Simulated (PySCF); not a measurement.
Match the calculated data to a structure.

All candidates are C7H9N.

* 13C NMR: chemical shifts (computed TMS as zero) by class: 87.1 (1 C), 86.5 (1 C), 83.5 (1 C), 76.6 (1 C), 44.5 (1 C), 36.7 (1 C), 4.6 (1 C) ppm [GIAO PBE0/pcSseg-1]
* Rotational structure: rotational constants A, B, C: 2.298, 1.447, 0.933 GHz [GFN2-xTB]
* 1H NMR: chemical shifts (computed TMS as zero) by class: 3.88 (1 H), 2.61 (3 H), 2.06 (3 H), 1.69 (1 H), 0.17 (1 H) ppm [GIAO PBE0/pcSseg-1]
* Dipole: 1.93 D [PBE0/pcSseg-1]
* NMR, other nuclei: isotropic shieldings of nuclei other than C and H, by class: 205 (1 N) ppm [GIAO PBE0/pcSseg-1]

Electronic properties: PySCF, gas phase, density fitting. Levels stand in brackets. Geometry: GFN2-xTB, one conformer, isolated molecule. GFN2-xTB frequencies show an imaginary mode (22i cm⁻¹), so this geometry is no minimum at that level. Each NMR value is the plain mean over a class of atoms that symmetry, rotation or inversion makes alike.

Question: Which candidate is it?
A. `C#C[C@@H](C#CC)NC`
B. `Cc1cccc(C)n1`
C. `CCc1cccnc1`
D. `C=NCC1=CCC=C1`

Answer: A. It is `C#C[C@@H](C#CC)NC`. Numbering: `[CH:1]#[C:2][C@@H:3]([C:4]#[C:5][CH3:6])[NH:7][CH3:8]`. Its formula, C7H9N, gives 4 degrees of unsaturation: 0 rings and 4 π bonds in the structure found. 7 carbons fall into 7 classes; from least to most shielded: alkyne carbon [C2] (87.1 ppm), alkyne carbon [C5] (86.5 ppm), alkyne carbon [C4] (83.5 ppm), terminal alkyne carbon [C1] (76.6 ppm), sp3 carbon bound to nitrogen [C3] (44.5 ppm), N-methyl carbon [C8] (36.7 ppm), propargylic carbon [C6] (4.6 ppm). Hydrogen classes from least to most shielded: 1 H on an sp3 carbon bound to nitrogen, C3 (3.88 ppm), 3 H on an N-methyl carbon, C8 (2.61 ppm, a mean of values up to 0.8 ppm apart in this geometry), 3 H on a propargylic carbon, C6 (2.06 ppm), 1 H on a terminal alkyne carbon, C1 (1.69 ppm), 1 H on a secondary amine nitrogen, N7 (0.17 ppm). The other shieldings belong to: 205 ppm, secondary amine nitrogen [N7]. The optimised geometry has point group C1 and is an asymmetric top.

The others, at the same levels:
- `Cc1cccc(C)n1` fails: it has 4 carbon classes against 7; its computed 13C shifts are 163.2 (2 C), 141.8 (1 C), 124.3 (2 C), 27.6 (2 C) ppm, 1H shifts are 7.79 (1 H), 7.16 (2 H), 2.71 (6 H) ppm and rotational constant A is 3.562 GHz (against 2.298 GHz).
- `CCc1cccnc1` fails: its computed 13C shifts are 155.4 (1 C), 153.2 (1 C), 145.5 (1 C), 140.9 (1 C), 128.3 (1 C), 32.1 (1 C), 22.5 (1 C) ppm, 1H shifts are 8.85 (1 H), 8.83 (1 H), 7.72 (1 H), 7.37 (1 H), 2.63 (2 H), 1.22 (3 H) ppm and rotational constant A is 4.684 GHz (against 2.298 GHz).
- `C=NCC1=CCC=C1` fails: its computed 13C shifts are 154.2 (1 C), 154.2 (1 C), 142.7 (1 C), 141.9 (1 C), 134.7 (1 C), 68.2 (1 C), 45.0 (1 C) ppm, 1H shifts are 7.74 (1 H), 7.25 (1 H), 7.19 (1 H), 6.70 (1 H), 6.32 (1 H), 4.65 (2 H), 3.05 (2 H) ppm and rotational constant A is 5.379 GHz (against 2.298 GHz).

Each candidate is one conformer, not necessarily the lowest. The conformers computed, where there is a choice (atom-mapped SMILES and torsion angles):
- `[CH:1]#[C:2][C@@H:3]([C:4]#[C:5][CH3:6])[NH:7][CH3:8]`: C2–C3–N7–C8 174°
- `[CH3:1][CH2:2][c:3]1[cH:4][cH:5][cH:6][n:7][cH:8]1`: C1–C2–C3–C4 -89°
- `[CH2:1]=[N:2][CH2:3][C:4]1=[CH:5][CH2:6][CH:7]=[CH:8]1`: C1–N2–C3–C4 -118°, N2–C3–C4–C5 121°

Time and hardware: 5 timed runs behind this (inputs of 17 atoms) took 25 to 45 s of wall time each (median 31 s), on one thread of Arm Neoverse V2 (where recorded). Some hosts were shared, so the times are rough.
